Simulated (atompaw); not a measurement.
lawrencium: PAW (atompaw) pseudisation with PBE, scalar-relativistic reference atom.

atompaw 4.2.0.5 input, output lines left out:

```
Lr 103
GGA-PBE scalarrelativistic loggrid 2001 logderivrange -7 5 301
7 7 6 5 0 0
7 1 1
6 2 0
0 0 0
c
c
c
c
c
v
v
c
c
c
c
v
v
c
c
c
v
c
v
3
3.00 2.60 2.20 2.65
n
n
y
2.45
n
y
1.5
n
modrrkj vanderbiltortho sinc
bessel
1.50
1.85
2.05
3.00
3.00
3.00
0.90
0.90
```

Poles of the logarithmic derivatives, all-electron (AE) and pseudo (PS). s: poles at -5.4, 1.2 (AE) and -5.4, 1.2 (PS) Ry. p: poles at -2.3, 3.1 (AE) and -2.3, 3.1 (PS) Ry. d: poles at 0.5 (AE) and 0.5 (PS) Ry. f: poles at -1.0, 3.4 (AE) and -1.0, 4.4 (PS) Ry. Test radius 3.02 bohr.

- Cutoffs needed: 160 Ry and over 300 Ry (the cutoffs (Ry, on a coarse ladder) from which the occupation-weighted sum of valence levels, in a spherical-Bessel basis at the reference potential, stays within 10 and 1 mRy of its value at 400 Ry)
- Ghost test: no extra level below or beside the all-electron valence levels (s, p, d, f tested) (spherical-Bessel basis up to 400 Ry, 20 bohr box)
- Lowest eigenvalue of the overlap operator: 0.03 (f channel)
- Overlap eigenvalues printed by atompaw (projector basis): 0.035, 0.319, 0.856, 2.52, 2.83, 4.02, 9.58, 494
- Share of each valence orbital outside the PAW sphere: 6s 0 %, 7s 56 %, 6p 1 %, 7p 91 %, 6d 38 %, 5f 0 %

Time and hardware: the atompaw run behind this took 8.1 s of wall time on one thread (processor not recorded).
